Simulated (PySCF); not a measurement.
How methods differ on the ionisation energy of Po²⁺

Po²⁺ [Xe] 4f14 5d10 6s2 6p2 (3P) → Po³⁺ [Xe] 4f14 5d10 6s2 6p1 (2P), as a difference of total energies. All numbers are calculated (PySCF 2.14, a scalar-relativistic core potential, in def2-TZVPPD with the def2 core potential (60 electrons) (7s6p4d2f, 59 functions)). Correlated levels: valence: 5s2 5p6 5d10 frozen. The calculations carry no spin-orbit coupling.

| method | ionisation energy (eV) |
| --- | --- |
| UHF | 25.603 |
| MP2 (valence) | 25.880 |
| SCS-MP2 (valence) | 25.822 |
| CCSD (valence) | 25.918 |
| CCSD(T) (valence) | 25.931 |

How much does correlation contribute at CCSD(T) (valence)?

25.931 − (25.603) = 0.328 eV, measured against UHF.

Spin-orbit coupling is strong in these open shells (close to jj coupling). The scalar numbers leave it out and a first-order estimate fails, so it can dominate the gap to the real levels.

Errors of the correlated levels include the incompleteness of this basis and the frozen core.

For comparison: 27.3 ± 0.7 eV (semi-empirical (NIST evaluation); NIST Atomic Spectra Database, ionization energies).
